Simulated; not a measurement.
Relaxations of different proposals for one formula. SbTe2. Multiplicity 2 throughout.

Level of theory: PBE0-D3(BJ)/def2-TZVP with def2 ECPs, unrestricted.

```csv
,start,first stationary point,final structure,point group,ΔE (kcal/mol)
A,"zigzag chain, atoms in the order Te-Sb-Te",minimum,network as at the start; a bent chain Te–Sb–Te,C2v,9.3
B,"linear chain, atoms in the order Sb-Te-Te","saddle of order 2 (C∞v; mode on Te/Sb; against the end: Sb–Te 2.79 against 2.70 Å; sorted bond angles differing by up to 79°, perhaps another electronic state)",network as at the start; a bent chain Sb–Te–Te,Cs,22.3
C,"linear chain, atoms in the order Sb-Te-Te","saddle of order 2 (C∞v; mode on Te/Sb; against the end: Sb–Te 2.79 against 2.70 Å; sorted bond angles differing by up to 79°, perhaps another electronic state)",network as at the start; a bent chain Sb–Te–Te,Cs,22.3
D,"planar ring, atoms in the order Te-Te-Sb",minimum,"network as at the start; planar, 3 bonds (1 Sb with 2 neighbours, 2 Te with 2 neighbours) [Sb]1[Te][Te]1",C2v,0.0
E,"zigzag chain, atoms in the order Te-Te-Sb",minimum,network as at the start; a bent chain Te–Te–Sb,Cs,22.3
F,"planar ring, atoms in the order Te-Te-Sb",minimum,"network as at the start; planar, 3 bonds (1 Sb with 2 neighbours, 2 Te with 2 neighbours) [Sb]1[Te][Te]1",C2v,0.0
```

A symmetric start tends to keep its symmetry and may stop on a saddle point; such points were followed down their imaginary modes. ΔE is the electronic energy of the final structure above the lowest one found. Bonds are judged by distance (1.2 times the sum of covalent radii, 1.32 for bridging hydrogen, 1.5 where pieces are held stiffly; atoms across a flat four-ring of two O, N, S or halogen bridges, and doubly bridged s-block atoms, are not joined). A few starts can't show that the lowest structure is among them.
Spin–orbit coupling is left out, which matters for heavy atoms. The multiplicity was held at 2; other spin states were not compared, and one may lie lower.
B, C, E: <S²> is 1.49 against 0.75 for a pure state, so the energy is that of a mixture of spin states.
